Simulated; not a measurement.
Input (B3LYP-D3(BJ)/def2-TZVP):

Input:
```yaml
crystal:
  periodic: [false, false, false]
  atoms:
    - {symbol: C, position_ang: [1.58464406, -0.62104102, -0.10879136]}
    - {symbol: C, position_ang: [1.43072202, 0.91245630, 0.21779818]}
    - {symbol: C, position_ang: [-0.06168259, 0.64904443, 0.14218083]}
    - {symbol: C, position_ang: [0.06761751, -0.63856432, -0.13243408]}
    - {symbol: C, position_ang: [-1.42468600, -0.90244681, -0.20705550]}
    - {symbol: C, position_ang: [-1.57881669, 0.63159667, 0.11740600]}
    - {symbol: H, position_ang: [2.07255647, -0.83519885, -1.05837846]}
    - {symbol: H, position_ang: [2.04934933, -1.20807617, 0.68175903]}
    - {symbol: H, position_ang: [1.82950768, 1.58000832, -0.54436964]}
    - {symbol: H, position_ang: [1.80752897, 1.20747964, 1.19579978]}
    - {symbol: H, position_ang: [-1.80261669, -1.19967523, -1.18380201]}
    - {symbol: H, position_ang: [-1.82157534, -1.56848347, 0.55728226]}
    - {symbol: H, position_ang: [-2.04188761, 1.21740690, -0.67529259]}
    - {symbol: H, position_ang: [-2.06784300, 0.84763637, 1.06601385]}
basis:
  gaussian:
    orbitals: def2-TZVP
hamiltonian:
  xc: b3lyp
  dispersion: d3bj
relax: {f_tol: 0.002, max_steps: 150}
```

Output:

```
WARN dft: RAYON_NUM_THREADS=12 ignored (pool sized by the plan → 12); use --threads N
Functional definition: B3LYP
integrals: 0.16 GiB planned
1432 factors; their error is unknown
0.35 GiB of the device are held for the grids
1.29 GiB of device memory are held for the factors and their scratch space
mean field: 1.33 GiB planned
mean field evaluation 1: about -6337.5171 eV, gradient 7.5e1 eV
mean field evaluation 2: about -6321.9306 eV, gradient 1.1e2 eV
mean field evaluation 4: about -6351.0597 eV, gradient 6.9e0 eV
mean field evaluation 8: about -6351.1232 eV, gradient 6.7e-2 eV
mean field evaluation 16: about -6351.1232 eV, gradient 1.9e-4 eV
mean field -6351.12321056 eV, -233.3994730421 hartree, gradient 2.5e-5 eV, S^2 0.000000; 0 other end points of the search recorded, 0 dependent functions left out
the calculation of the forces begins
reference -6351.12352393 eV, -233.3994845582 hartree; 22, 22 occupied and 212, 212 virtual orbitals, 1432 factors
relax step   1: F+E_penalty+E_count = -6351.61001069 eV  Δ(F+E_penalty+E_count) = +0.000e0 eV  max|allowed force component| = 6.341e-1 eV/Å  Δτ_max = 0.0000 Å  (30 SCF iters, accepted)
these checks for a lower state are left out or cut short: starts, cluster_reference, orbital_swaps, neighbouring_geometries, increment
integrals: 0.16 GiB planned
1432 factors; their error is unknown
0.35 GiB of the device are held for the grids
1.29 GiB of device memory are held for the factors and their scratch space
mean field: 1.33 GiB planned
mean field -6351.15318295 eV, -233.4005745070 hartree, gradient 1.6e-5 eV, S^2 0.000000; 0 other end points of the search recorded, 0 dependent functions left out
the calculation of the forces begins
reference -6351.15349718 eV, -233.4005860548 hartree; 22, 22 occupied and 212, 212 virtual orbitals, 1432 factors
relax step   2: F+E_penalty+E_count = -6351.63904022 eV  Δ(F+E_penalty+E_count) = -2.903e-2 eV  max|allowed force component| = 2.746e-1 eV/Å  Δτ_max = 0.0222 Å  (34 SCF iters, accepted)
these checks for a lower state are left out or cut short: starts, cluster_reference, orbital_swaps, neighbouring_geometries, increment
integrals: 0.16 GiB planned
1432 factors; their error is unknown
0.34 GiB of the device are held for the grids
1.29 GiB of device memory are held for the factors and their scratch space
mean field: 1.33 GiB planned
mean field evaluation 32: about -6351.1591 eV, gradient 1.7e-5 eV
mean field -6351.15906139 eV, -233.4007905357 hartree, gradient 1.7e-5 eV, S^2 0.000000; 0 other end points of the search recorded, 0 dependent functions left out
the calculation of the forces begins
reference -6351.15937597 eV, -233.4008020964 hartree; 22, 22 occupied and 212, 212 virtual orbitals, 1432 factors
relax step   3: F+E_penalty+E_count = -6351.64503818 eV  Δ(F+E_penalty+E_count) = -5.998e-3 eV  max|allowed force component| = 4.450e-2 eV/Å  Δτ_max = 0.0104 Å  (34 SCF iters, accepted)
these checks for a lower state are left out or cut short: starts, cluster_reference, orbital_swaps, neighbouring_geometries, increment
integrals: 0.16 GiB planned
1432 factors; their error is unknown
0.35 GiB of the device are held for the grids
1.29 GiB of device memory are held for the factors and their scratch space
mean field: 1.33 GiB planned
mean field -6351.15897313 eV, -233.4007872922 hartree, gradient 1.7e-5 eV, S^2 0.000000; 0 other end points of the search recorded, 0 dependent functions left out
the calculation of the forces begins
reference -6351.15928766 eV, -233.4007988511 hartree; 22, 22 occupied and 212, 212 virtual orbitals, 1432 factors
relax step   4: F+E_penalty+E_count = -6351.64506641 eV  Δ(F+E_penalty+E_count) = -2.823e-5 eV  max|allowed force component| = 8.115e-2 eV/Å  Δτ_max = 0.0025 Å  (33 SCF iters, accepted)
these checks for a lower state are left out or cut short: starts, cluster_reference, orbital_swaps, neighbouring_geometries, increment
integrals: 0.16 GiB planned
1432 factors; their error is unknown
0.34 GiB of the device are held for the grids
1.29 GiB of device memory are held for the factors and their scratch space
mean field: 1.33 GiB planned
mean field -6351.15915538 eV, -233.4007939900 hartree, gradient 1.5e-5 eV, S^2 0.000000; 0 other end points of the search recorded, 0 dependent functions left out
the calculation of the forces begins
reference -6351.15946992 eV, -233.4008055491 hartree; 22, 22 occupied and 212, 212 virtual orbitals, 1432 factors
relax step   5: F+E_penalty+E_count = -6351.64513247 eV  Δ(F+E_penalty+E_count) = -6.606e-5 eV  max|allowed force component| = 7.365e-3 eV/Å  Δτ_max = 0.0007 Å  (33 SCF iters, accepted)
these checks for a lower state are left out or cut short: starts, cluster_reference, orbital_swaps, neighbouring_geometries, increment
integrals: 0.16 GiB planned
1432 factors; their error is unknown
0.35 GiB of the device are held for the grids
1.29 GiB of device memory are held for the factors and their scratch space
mean field: 1.33 GiB planned
mean field -6351.15915215 eV, -233.4007938714 hartree, gradient 1.1e-5 eV, S^2 0.000000; 0 other end points of the search recorded, 0 dependent functions left out
the calculation of the forces begins
reference -6351.15946671 eV, -233.4008054310 hartree; 22, 22 occupied and 212, 212 virtual orbitals, 1432 factors
relax step   6: F+E_penalty+E_count = -6351.64513364 eV  Δ(F+E_penalty+E_count) = -1.178e-6 eV  max|allowed force component| = 4.958e-4 eV/Å  Δτ_max = 0.0003 Å  (33 SCF iters, accepted)
integrals: 0.16 GiB planned
1432 factors; their error is unknown
0.35 GiB of the device are held for the grids
1.29 GiB of device memory are held for the factors and their scratch space
mean field: 1.33 GiB planned
mean field evaluation 64: about -6351.1020 eV, gradient 6.6e0 eV
mean field -6351.15915215 eV, -233.4007938714 hartree, gradient 9.7e-6 eV, S^2 0.000000; 1 other end points of the search recorded, 0 dependent functions left out
the calculation of the forces begins
reference -6351.15946671 eV, -233.4008054310 hartree; 22, 22 occupied and 212, 212 virtual orbitals, 1432 factors
Total energy: -6351.64544820 eV, -233.4186649213 hartree
Atom 0 at     1.596192    -0.633909    -0.110587 Å, force     0.000161    -0.000266    -0.000399 eV/Å
Atom 1 at     1.439444     0.927256     0.220144 Å, force    -0.000035     0.000167     0.000393 eV/Å
Atom 2 at    -0.061192     0.645074     0.140403 Å, force    -0.000038    -0.000015    -0.000452 eV/Å
Atom 3 at     0.067311    -0.634745    -0.130795 Å, force     0.000036     0.000074     0.000496 eV/Å
Atom 4 at    -1.433326    -0.916950    -0.210407 Å, force    -0.000022    -0.000269    -0.000084 eV/Å
Atom 5 at    -1.590076     0.644221     0.120293 Å, force    -0.000106     0.000314     0.000062 eV/Å
Atom 6 at     2.098059    -0.844816    -1.056995 Å, force    -0.000026     0.000011     0.000097 eV/Å
Atom 7 at     2.075309    -1.215059     0.679828 Å, force    -0.000121     0.000193    -0.000095 eV/Å
Atom 8 at     1.853379     1.591845    -0.540793 Å, force    -0.000112    -0.000210     0.000080 eV/Å
Atom 9 at     1.830686     1.221577     1.196026 Å, force    -0.000030    -0.000027    -0.000113 eV/Å
Atom 10 at    -1.824678    -1.211369    -1.186217 Å, force     0.000090     0.000126     0.000124 eV/Å
Atom 11 at    -1.847154    -1.581480     0.550638 Å, force     0.000045     0.000112    -0.000115 eV/Å
Atom 12 at    -2.069224     1.225332    -0.670131 Å, force     0.000043    -0.000111     0.000115 eV/Å
Atom 13 at    -2.091912     0.855167     1.066710 Å, force     0.000114    -0.000099    -0.000109 eV/Å
Dipole moment:    -0.000000    -0.000007     0.000032 e Å
```
